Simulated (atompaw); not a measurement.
Scattering properties, PAW (atompaw) potential for Th (Z = 90)

atompaw 4.2.0.5 input, output lines left out:

```
Th 90
GGA-PBE scalarrelativistic loggrid 2001 logderivrange -2 5 176
7 7 6 5 0 0
7 1 0
6 2 2
5 3 0
0 0 0
c
c
c
c
c
c
v
c
c
c
c
c
v
c
c
c
v
c
v
3
3.00 2.90 3.00 2.15
y
0.75
n
y
0.2
n
y
1
n
y
0.1
n
custom polynom2 7 10 vanderbiltortho sinc
4 0.5 ultrasoft
3.00
2.95
3.00
3.00
3.00
3.00
1.80
3.00
```

The phase is arctan(r·u′/u) with u = r·R(r), unwrapped; energies in Ry, scanned from -2 to 5 Ry. A pole is an energy at which the radial function vanishes at the test radius. The pseudo phase is shifted by a multiple of π to meet the all-electron one at the reference energy, and phase errors are pseudo minus all-electron; the curves can meet again beyond the range given. Levels narrower than the energy grid can be missing from the lists of poles.

**Question.** For each channel, where are the poles, and over which energies does the pseudopotential scatter like the atom?

**Answer.**

```json
{"channel": "s", "radius (bohr)": "3.02", "reference energy (Ry)": "-0.32", "poles, all-electron": "2.64", "poles, pseudo": "-1.72, 2.52, 4.82", "unbroken range about the reference energy with phases within 0.05 rad": "-1.6 to 3.2", "phase error 1 Ry above the reference energy (rad)": "-0.000"}
{"channel": "p", "radius (bohr)": "3.02", "reference energy (Ry)": "-0.09", "poles, all-electron": "-1.44, 4.41", "poles, pseudo": "-1.43, 4.12", "unbroken range about the reference energy with phases within 0.05 rad": "-1.7 to 4.7", "phase error 1 Ry above the reference energy (rad)": "+0.000"}
{"channel": "d", "radius (bohr)": "3.02", "reference energy (Ry)": "-0.23", "poles, all-electron": "0.86", "poles, pseudo": "0.86", "unbroken range about the reference energy with phases within 0.05 rad": "the whole range", "phase error 1 Ry above the reference energy (rad)": "+0.000"}
{"channel": "f", "radius (bohr)": "3.02", "reference energy (Ry)": "-0.28", "poles, all-electron": "-0.13, 3.96", "poles, pseudo": "-0.13, 3.20", "unbroken range about the reference energy with phases within 0.05 rad": "below 1.1", "phase error 1 Ry above the reference energy (rad)": "-0.007"}
```

Note: ghost states, extra bound levels that the all-electron valence spectrum of the same l lacks: s at -23.8 eV, p at -23.1 eV. A true bound ghost makes a file unfit for plane-wave use.

Phases in the d channel:

```json
{"E (Ry)": "-2.00", "all-electron": "1.294", "pseudo": "1.295"}
{"E (Ry)": "-1.52", "all-electron": "1.230", "pseudo": "1.230"}
{"E (Ry)": "-1.04", "all-electron": "1.090", "pseudo": "1.090"}
{"E (Ry)": "-0.56", "all-electron": "0.577", "pseudo": "0.578"}
{"E (Ry)": "-0.08", "all-electron": "-0.983", "pseudo": "-0.983"}
{"E (Ry)": "0.40", "all-electron": "-1.433", "pseudo": "-1.433"}
{"E (Ry)": "0.88", "all-electron": "-1.574", "pseudo": "-1.574"}
{"E (Ry)": "1.36", "all-electron": "-1.657", "pseudo": "-1.657"}
{"E (Ry)": "1.84", "all-electron": "-1.730", "pseudo": "-1.729"}
{"E (Ry)": "2.32", "all-electron": "-1.820", "pseudo": "-1.819"}
{"E (Ry)": "2.80", "all-electron": "-1.979", "pseudo": "-1.976"}
{"E (Ry)": "3.28", "all-electron": "-2.417", "pseudo": "-2.402"}
{"E (Ry)": "3.76", "all-electron": "-3.660", "pseudo": "-3.637"}
{"E (Ry)": "4.24", "all-electron": "-4.288", "pseudo": "-4.285"}
{"E (Ry)": "4.72", "all-electron": "-4.481", "pseudo": "-4.484"}
```

The atompaw run behind this took 24 s of wall time on one thread (processor not recorded).
